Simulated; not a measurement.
`FC1(Cl)O[SiH2]1` + H₂ → `FC1O[SiH2]1` + HCl at 500 K and 1 bar (hydrogenolysis of a C–Cl bond).

Isolated molecules relaxed with PBE0-D4/def2-TZVP; ΔE leaves out vibrations. CBS: MP2 limit from def2 TZ/QZ plus the TZ coupled-cluster correction, frozen cores. This one scheme is used for every species.

| species | CCSD(T)/CBS energy (Eh) | H − E (kJ/mol) | S (J/(mol·K)) |
| --- | --- | --- | --- |
| `FC1(Cl)O[SiH2]1` | -963.04229 | 116.0 | 365.0 |
| H₂ | -1.17544 | 41.0 | 145.5 |
| `FC1O[SiH2]1` | -503.86425 | 135.4 | 328.1 |
| HCl | -460.38127 | 32.5 | 201.9 |

H − E and S are ideal-gas, rigid-rotor, harmonic terms from PBE0-D4/def2-TZVP, for one conformer and one mirror image of each species. For small species the MP2-based limit differs from directly extrapolated CCSD(T) by up to some mEh (0.8 for H₂); such offsets cancel only in part. 1 Eh = 2625.50 kJ/mol, R = 8.31446 J/(mol·K).

Q: By hand: ΔE, ΔH, ΔS and ΔG.

A: ΔE = (-503.86425) + (-460.38127) − (-963.04229) − (-1.17544) = -0.02779 Eh = -73.0 kJ/mol. Δ(H − E) = 135.4 + 32.5 − 116.0 − 41.0 = 10.9, so ΔH = -62.1 kJ/mol. ΔS = 328.1 + 201.9 − 365.0 − 145.5 = 19.5 J/(mol·K). ΔG = -62.1 − 500 × (19.5)/1000 = -71.8 kJ/mol.

Q: By hand: the equilibrium constant, and the temperature at which ΔG would vanish if ΔH and ΔS stayed fixed.

A: log₁₀ K = −ΔG/(RT ln 10) = 7.5. ΔH and −TΔS have one sign here, so there is no such temperature.

ΔH outweighs TΔS. A doubt of 5 kJ/mol in ΔE shifts log₁₀ K by 0.5 here. Other conformers and mirror images would add mixing entropy, several J/(mol·K) or more a flexible species. These are equilibria of isolated gas molecules and say nothing of rates. Largest T1 diagnostic: 0.015 (customary marks: 0.02 for closed shells, 0.045 for open ones).

Wall times of runs on species here (2 to 7 atoms): PBE0-D4/def2-TZVP relaxation (4 runs), 0.15 to 35 s each; PBE0-D4/def2-TZVP vibrational analysis (4 runs), 0.15 s to 1.9 min each. They ran on 2 threads of Arm Neoverse V1 or Arm Neoverse V2 (where recorded). Some hosts were shared, and the program was a development build.
